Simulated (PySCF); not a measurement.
# Löwdin shares of the frontier orbitals

Species: Au(CO)(SiH3), CH3AuOSi (singlet state).
Geometry (PBE0-D3(BJ)/def2-SVP, Å), atoms numbered from 1 in this order:
```xyz
7
CH3AuOSi angstrom
Au    -0.0719    0.0174    0.8609
C     -0.2386    0.0921    2.8872
O     -0.3299    0.1419    4.0108
Si     0.1251   -0.0516   -1.5176
H      1.5034    0.3183   -1.9802
H     -0.8231    0.8971   -2.1895
H     -0.1649   -1.4152   -2.0716
```

The calculation used TDDFT CAM-B3LYP/def2-SVPD, vertical, gas phase, core orbitals frozen in the response, def2 core potentials past Kr (PySCF). Spin–orbit coupling is left out.

Frontier orbitals with the atoms that hold most of them (Löwdin shares over 4%, at most four atoms; ? is withheld):

```tsv
orbital	ε (eV)	atoms
LUMO+2	1.31	Si4 44%, Au1 23%, H6 8%, H5 8%
LUMO+1	-1.32	C2 41%, O3 27%, Au1 26%, Si4 5%
LUMO	-1.32	C2 41%, O3 27%, Au1 26%, Si4 5%
HOMO	?	?
HOMO-1	-10.30	Si4 37%, H6 27%, H5 17%, Au1 14%
HOMO-2	-10.30	Si4 37%, H7 28%, H5 15%, Au1 14%
HOMO-3	-10.63	Au1 74%, C2 12%, Si4 7%
```

Question: Which atoms hold the HOMO, and with what shares?

Answer: Si4 (bonded to Au and 3 H) 40%; Au1 (bonded to C and Si) 38%; H5 (bonded to Si) 5%; H6 (bonded to Si) 5%. By element: silicon 40%, gold 38%, hydrogen 11% or more.

Question: What is the HOMO energy, and the HOMO–LUMO gap?

Answer: ε(HOMO) = -8.59 eV; the gap is 7.27 eV (0.2672 hartree).

Within 0.005 eV of a neighbour in this list lie HOMO-2/HOMO-1 and LUMO/LUMO+1 (point group found: C3v); within a degenerate set the shares of single atoms can hang on how the components are chosen.

Question: The HOMO–LUMO gap is 7.27 eV. Where does the response calculation put the lowest singlet, and from which orbitals?

Answer: S1 is at 4.32 eV (f = 0.033), 2.95 eV below the gap, made of HOMO→LUMO/LUMO+1 (≥95%). S1/S2 lie within about 0.01 eV of each other. Without the coupling terms of the response equations the lowest excitation would equal the gap.

For S1 the Löwdin share of gold is 38% in HOMO and 26% in LUMO.

Next come S2 at 4.32 eV (f 0.033), HOMO→LUMO/LUMO+1 (≥95%); S3 at 5.51 eV (f 0.0000), HOMO-5→LUMO/LUMO+1 (≥47%), HOMO-4→LUMO/LUMO+1 (≥46%); S4 at 5.51 eV (f 0.0002), HOMO-5→LUMO/LUMO+1 (≥48%), HOMO-4→LUMO/LUMO+1 (≥48%); S5 at 5.60 eV (f 0.0028), HOMO-3→LUMO/LUMO+1 (≥85%).

Orbitals of the list HOMO-3 to LUMO+2 that lie within 0.01 eV of each other are written together with a slash and their weights summed (≥ marks a lower bound); for degenerate orbitals outside that list single weights are arbitrary.

Löwdin shares depend on the basis, the more so with diffuse functions.

Cost: the TDDFT CAM-B3LYP/def2-SVPD run behind this (7 atoms in its input) took 24 s of wall time on one thread (processor not recorded).
